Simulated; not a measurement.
Reactions of `C[CH](C)[Mg][Cl]`.

Program: an electronic-structure code. Geometries: PBE0-D4/def2-TZVP. ΔE: electronic, gas phase. CCSD(T)/CBS adds triple-zeta CCSD(T) − MP2 to the extrapolated MP2 energy (def2 sets, frozen cores). This one scheme is used for every species. Functionals use def2-TZVPP. B3LYP here is the variant with VWN-RPA as its local correlation; programs differ in this. def2 core potentials past Kr. For Ga, Mg, Se, Te outer-core shells are correlated without core-valence functions, which leaves a few kJ/mol of doubt a bond. Scalar relativity is left out up to krypton. One conformer a species, not always the lowest.

| reaction | HF/CBS(def2) (kJ/mol) | B3LYP-D4 (kJ/mol) | CCSD/CBS(def2) (kJ/mol) | MP2/CBS(def2) (kJ/mol) | CCSD(T)/CBS(def2) (kJ/mol) |
| --- | --- | --- | --- | --- | --- |
| `C[CH](C)[Mg][Cl]` + `O[SiH]` → `CO[SiH]` + `C[CH2][Mg][Cl]` | 22 | 28 | 38 | 45 | 40 |
| `C[CH](C)[Mg][Cl]` + `O[Si](O)(Cl)Cl` → `CO[Si](O)(Cl)Cl` + `C[CH2][Mg][Cl]` | 25 | 32 | 40 | 46 | 41 |
| `C[CH](C)[Mg][Cl]` + `NB(N)O` → `CC(C)OB(N)N` + `[MgH][Cl]` | 6 | 18 | 28 | 37 | 28 |
| `C[CH](C)[Mg][Cl]` + `[SiH3][N]([SiH3])[GaH2]` → `[SiH3][N]([SiH3])[Mg][Cl]` + `C[CH](C)[GaH2]` | -49 | -35 | -45 | -43 | -42 |
| `C[CH](C)[Mg][Cl]` + `[F][AlH][SeH]` → `C[Se][AlH][F]` + `C[CH2][Mg][Cl]` | 0 | -2 | 2 | 0 | 1 |
| `C[CH](C)[Mg][Cl]` + `OBS` → `CC(C)OBS` + `[MgH][Cl]` | -7 | 10 | 19 | 29 | 20 |
| `C[CH](C)[Mg][Cl]` + `[CH3][Zn][TeH]` → `[CH3][Zn][Te]C` + `C[CH2][Mg][Cl]` | -3 | -7 | -6 | -11 | -7 |
| `C[CH](C)[Mg][Cl]` + H₂O → `[OH][Mg][Cl]` + propane | -185 | -159 | -161 | -160 | -156 |

Largest T1 diagnostic: 0.016, for `O[SiH]`.

Wall times of runs on species here (3 to 18 atoms): PBE0-D4/def2-TZVPP single point (21 runs), 0.2 to 25 s each on 2 to 4 threads, plus one NVIDIA H100 GPU for 3 of the runs; PBE0-D4/def2-TZVP vibrational analysis (18 runs), 0.8 s to 3.1 min each on 2 to 4 threads. They ran on various AMD EPYC, Arm Neoverse and Intel Xeon processors (where recorded). Some hosts and some GPUs were shared with other jobs. The program was a development build.
